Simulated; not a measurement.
Consider the redistribution: `F[SiH2][CH2][GeH3]` + `C=C[Si](O)(O)F` → `O[Si](O)(F)[SiH2]F` + `C=C[CH2][GeH3]`.

Isolated molecules relaxed with PBE0-D4/def2-TZVP; ΔE leaves out vibrations. CBS: MP2 limit from def2 TZ/QZ plus the TZ coupled-cluster correction, frozen cores. For Ge outer-core shells are correlated without core-valence functions, which leaves a few kJ/mol of doubt a bond. Scalar relativity is left out up to krypton. One conformer a species, not always the lowest.

| species | CCSD(T)/CBS(def2) energy (Eh) |
| --- | --- |
| `F[SiH2][CH2][GeH3]` | -2507.31330 |
| `C=C[Si](O)(O)F` | -618.50621 |
| `O[Si](O)(F)[SiH2]F` | -930.73725 |
| `C=C[CH2][GeH3]` | -2195.05349 |

Question: Work out ΔE.

Answer: ΔE = (-930.73725) + (-2195.05349) − (-2507.31330) − (-618.50621) = 0.02877 Eh = +18.1 kcal/mol.

Largest T1 diagnostic among the species: 0.012.

From r2SCAN to r2SCAN0 (25 % exact exchange), in def2-TZVPP and without D4, ΔE moves by +0.9 kcal/mol. Leaving LDA and LC-ωPBE aside and taking each functional with its dispersion term where it has one, the values, not all of them listed here, spread over 5.9 kcal/mol, from PBE-D4 to ωB97M-V.

Wall-clock times of runs on species here (10 to 12 atoms): PBE-D4/def2-TZVPP single point (4 runs), 1.7 to 4.5 s each; CCSD(T)/def2-TZVPP single point (4 runs), 94 s to 6.1 min each. They ran on 4 threads of various AMD EPYC, Arm Neoverse and Intel Xeon processors (where recorded). Some hosts were shared, and the program was a development build.
